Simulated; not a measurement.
Coulomb parameter of the 5f shell of the einsteinium ion Es3+ in the model configuration [Rn] 5f8 7p2, as a second difference U = [E(n + 0.5) + E(n - 0.5) - 2 E(n)] / (0.5)^2 with all orbitals relaxed. "Bare": the charge of the atom changes with n. "Screened": the 7p shell takes up the change at fixed total charge, which measures U(5f,5f) + U(7p,7p) - 2 U(5f,7p). Calculated with a radial shooting solver on a logarithmic mesh with Libxc functionals: scalar-relativistic Kohn-Sham, r2SCAN, spin-unpolarised, spherical densities, finite nucleus; meta-GGA in the generalised Kohn-Sham scheme; Fermi nuclear charge, rms radius 5.85 fm (estimated from 0.836 A^(1/3) + 0.57 fm). Estimate both.

Answer. U(bare) = 16.673 eV, U(screened by 7p) = 6.730 eV, against the Slater integral F0(5f,5f) = 24.146 eV with frozen orbitals.

Time and hardware: 5 timed runs behind this took 0.11 to 0.13 s of wall time each (median 0.12 s), on one thread (processor not recorded).
